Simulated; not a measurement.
Reactions of `C[N]([SiH2]Cl)[GeH2][Cl]`.

Program: an electronic-structure code. Geometries: PBE0-D4/def2-TZVP. ΔE: electronic, gas phase. CCSD(T)/CBS adds triple-zeta CCSD(T) − MP2 to the extrapolated MP2 energy (def2 sets, frozen cores). This one scheme is used for every species. DFT in def2-TZVPP. For Ge, Se outer-core shells are correlated without core-valence functions, which leaves a few kJ/mol of doubt a bond. Scalar relativity is left out up to krypton. Each species was taken in one conformer, which may not be the lowest.

```csv
reaction,CCSD(T)/CBS(def2) (eV)
`C[N]([SiH2]Cl)[GeH2][Cl]` + `C=CCN` → `C=CCN[SiH2]Cl` + `C[NH][GeH2][Cl]`,-0.04
`C[N]([SiH2]Cl)[GeH2][Cl]` + `O[SiH](F)[SiH2]Cl` → `Cl[SiH2][GeH2][Cl]` + `CN([SiH2]Cl)[SiH](O)F`,-0.79
`C[N]([SiH2]Cl)[GeH2][Cl]` + H₂S → `S[SiH2]Cl` + `C[NH][GeH2][Cl]`,?
`C[N]([SiH2]Cl)[GeH2][Cl]` + GeH₄ → `[Cl][GeH2][GeH3]` + `CN[SiH2]Cl`,-0.07
`C[N]([SiH2]Cl)[GeH2][Cl]` + `N[Si](F)(F)Cl` → `F[Si](F)(Cl)N[SiH2]Cl` + `C[NH][GeH2][Cl]`,0.04
`C[N]([SiH2]Cl)[GeH2][Cl]` + H₂Se → `[Cl][GeH2][SeH]` + `CN[SiH2]Cl`,-0.31
`C[N]([SiH2]Cl)[GeH2][Cl]` + `C=C[NH][GeH3]` → `C=C[N]([GeH3])[SiH2]Cl` + `C[NH][GeH2][Cl]`,?
`C[N]([SiH2]Cl)[GeH2][Cl]` + `CN[SiH2]O` → `CN([SiH2]O)[SiH2]Cl` + `C[NH][GeH2][Cl]`,?
`C[N]([SiH2]Cl)[GeH2][Cl]` + CH₃SH → `C[S][GeH2][Cl]` + `CN[SiH2]Cl`,-0.30
`C[N]([SiH2]Cl)[GeH2][Cl]` + `C1=NCO1` → `CC1=NCO1` + `Cl[SiH2][NH][GeH2][Cl]`,-0.78
```

(1) Fill in the missing values. (An estimate is asked.)

Largest T1 diagnostic: 0.015, for `C1=NCO1`.

## Answers

(1) Computed: `C[N]([SiH2]Cl)[GeH2][Cl]` + H₂S → `S[SiH2]Cl` + `C[NH][GeH2][Cl]`: +0.11 eV; `C[N]([SiH2]Cl)[GeH2][Cl]` + `C=C[NH][GeH3]` → `C=C[N]([GeH3])[SiH2]Cl` + `C[NH][GeH2][Cl]`: -0.05 eV; `C[N]([SiH2]Cl)[GeH2][Cl]` + `CN[SiH2]O` → `CN([SiH2]O)[SiH2]Cl` + `C[NH][GeH2][Cl]`: +0.03 eV.

Wall times of runs on species here (3 to 14 atoms): PBE0-D4/def2-TZVPP single point (25 runs), 0.25 to 17 s each on 2 to 4 threads, plus one NVIDIA H100 GPU for 7 of the runs; PBE0-D4/def2-TZVP vibrational analysis (18 runs), 2.9 s to 3.3 min each on 2 to 4 threads, plus one NVIDIA H100 GPU for one of the runs. They ran on various AMD EPYC, Arm Neoverse and Intel Xeon processors (where recorded). Some hosts and some GPUs were shared with other jobs. The program was a development build.
